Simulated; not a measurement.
Rf XIX, 86 electrons, occupied as [Hg] 5f(5/2: 6, 7/2: 0) (not the ground configuration).

Calculated with a radial shooting solver on a logarithmic mesh with Libxc functionals: Dirac Kohn-Sham, relativistic LDA (MacDonald-Vosko exchange, VWN5 correlation), spin-unpolarised, spherical densities, finite nucleus; Fermi nuclear charge, rms radius 5.95 fm (estimated from 0.836 A^(1/3) + 0.57 fm).

Energy parts (Ry):
total: -76959.4234
kinetic: 101559.6644
electron-nucleus: -203244.5860
Hartree: 25647.1350
exchange-correlation: -921.6369

Orbitals (lengths in bohr, moments of r in powers of bohr; r(max) is where P^2 peaks):
orbital  occ.  eigenvalue (Ry)       <r^4>    r(max)      <r^2>
1s1/2       2        -11478.23   1.010e-07  0.006404  0.0001835
2s1/2       2        -2276.348  0.00001276   0.04002   0.002641
2p1/2       2        -2209.804   6.950e-06   0.02733   0.001758
2p3/2       4        -1690.839  0.00001667   0.03791   0.002907
3s1/2       2        -618.0694   0.0004529    0.1139    0.01720
3p1/2       2        -586.6762   0.0003728    0.1044    0.01520
3p3/2       4        -463.1145   0.0007015    0.1251    0.02116
3d3/2       4        -414.1380   0.0004284   0.09505    0.01560
3d5/2       6        -391.0046   0.0005079    0.1003    0.01715
4s1/2       2        -188.9541    0.008643    0.2519    0.07774
4p1/2       2        -174.0745    0.008482    0.2465    0.07613
4p3/2       4        -139.7913     0.01474    0.2851     0.1010
4d3/2       4        -116.4548     0.01434    0.2710    0.09704
4d5/2       6        -110.4697     0.01652    0.2814     0.1044
4f5/2       6        -79.60688     0.01440    0.2323    0.09187
4f7/2       8        -77.89145     0.01538    0.2367    0.09516
5s1/2       2        -65.65981      0.1284    0.5056     0.3047
5p1/2       2        -59.25629      0.1429    0.5129     0.3193
5p3/2       4        -49.65764      0.2403    0.5858     0.4152
5d3/2       4        -40.13282      0.3162    0.6097     0.4696
5d5/2       6        -38.63052      0.3598    0.6307     0.5016
5f5/2       6        -27.27831      0.6288    0.6841     0.6455
5f7/2       0        -26.94508      0.6630    0.6945     0.6636
6s1/2       2        -29.54983       1.557    0.9704      1.079

The highest occupied level is 5f5/2 at -371.14 eV. The density falls to 0.001 e/bohr^3 at r = 1.96 bohr. Summed over all electrons, <r^2> = 17.20 bohr^2, which gives a Langevin (diamagnetic) susceptibility term of -13.6 x 10^-6 cm^3/mol. The electron density at the nucleus is 1.684e+07 e/bohr^3.

Run time: the run behind this took 0.37 s on one thread (processor not recorded).
